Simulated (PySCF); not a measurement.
## Worked example: chemical shift, span and skew from a shielding tensor

B(Cl)(Me)2(OH2) (C2H8BClO), SMILES CB(C)Cl.O (of its parts, which are bonded in the computed structure), neutral, multiplicity 1. Atoms are numbered in the order given.

```xyz
13

B     -0.0982     0.2536     0.2751
Cl     0.9794    -0.5115    -1.0546
C      0.4870     0.0646     1.7402
H      0.8030    -0.9689     1.9621
H     -0.2295     0.3835     2.5150
H      1.3854     0.6926     1.8509
C     -0.7152     1.6548    -0.1490
H     -1.4614     2.0139     0.5787
H     -1.1790     1.6506    -1.1499
H      0.0907     2.4052    -0.1848
O     -1.4294    -0.8179     0.2212
H     -1.0519    -1.6989     0.3720
H     -1.7111    -0.8228    -0.7074
```

Geometry optimised at PBE0-D3(BJ)/def2-SVP. The structure was generated by enumeration; whether it is a known compound was not checked.

GIAO shieldings from PBE/pcSseg-1 (PySCF), non-relativistic, no solvent. The symmetric part of the tensor of C3 has the principal values 160.9, 165.8, 185.3 ppm. The same nucleus in TMS has σ = 182.0 ppm at this level (PySCF, at its B3LYP-D3(BJ)/def2-TZVP geometry). Without spin–orbit terms, shifts of atoms bonded to Cl or Br come out too high.

Work out the isotropic shielding, the ¹³C shift against TMS, the span and the skew.


σ(iso) = (σ11 + σ22 + σ33)/3 = 170.7 ppm. δ = σ(ref) − σ(iso) = 182.0 − (170.7) = 11.3 ppm.
Span Ω = σ33 − σ11 = 24.4 ppm. Skew κ = 3(σ(iso) − σ22)/Ω = 0.60. Tumbling in solution averages the tensor to δ; in a static solid the shielding alone would spread this spin-1/2 line over Ω.
